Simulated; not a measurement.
Bh14+, 93 electrons, occupied as [Rn] 5f7. Calculated with a radial shooting solver on a logarithmic mesh with Libxc functionals: non-relativistic Kohn-Sham, PBE, spin-polarised, spherical densities, point nucleus; open shells are filled with parallel spins first (spin-orbit coupling, left out, can overturn this in heavy ions); relativity is left out, which matters for an element this heavy.

Radial electron density D(r) = 4 pi r^2 rho(r):

```
   r/bohr * D(r) (the largest magnitude, 206, reaches the edge; | marks zero)
0.0007179 |*
0.0008291 | *
0.0009576 | *
 0.001097 |  *
 0.001267 |   *
 0.001463 |    *
  0.00169 |     *
 0.001936 |      *
 0.002236 |        *
 0.002582 |          *
 0.002958 |             *
 0.003417 |                *
 0.003946 |                   *
 0.004557 |                      *
 0.005221 |                          *
 0.006029 |                             *
 0.006963 |                                *
 0.008042 |                                   *
 0.009213 |                                    *
  0.01064 |                                    *
  0.01229 |                                    *
  0.01419 |                                   *
  0.01626 |                                  *
  0.01878 |                                  *
  0.02169 |                                    *
  0.02484 |                                       *
  0.02869 |                                            *
  0.03314 |                                                 *
  0.03827 |                                                     *
  0.04384 |                                                      *
  0.05063 |                                                    *
  0.05848 |                                                 *
  0.06753 |                                               *
  0.07737 |                                                *
  0.08936 |                                                   *
   0.1032 |                                                      *
   0.1182 |                                                     *
   0.1365 |                                               *
   0.1577 |                                         *
   0.1821 |                                      *
   0.2086 |                                        *
    0.241 |                                          *
   0.2783 |                                       *
   0.3214 |                             *
   0.3682 |                    *
   0.4252 |               *
   0.4911 |               *
   0.5672 |                *
   0.6498 |             *
   0.7504 |         *
   0.8667 |      *
   0.9929 |    *
    1.147 |   *
    1.324 |  *
    1.529 |*
    1.752 |*
    2.024 *
    2.337 *
    2.699 *
    3.092 *
```

D(r) has 5 maxima, at r = 0.0107, 0.0435, 0.107, 0.241, 0.541 bohr, and minima at 0.0176, 0.0697, 0.181, 0.450 bohr, inside which lie 1.87, 11.34, 31.37, 62.09 electrons.

Timing: the calculation behind this took 0.21 s on one thread (processor not recorded).
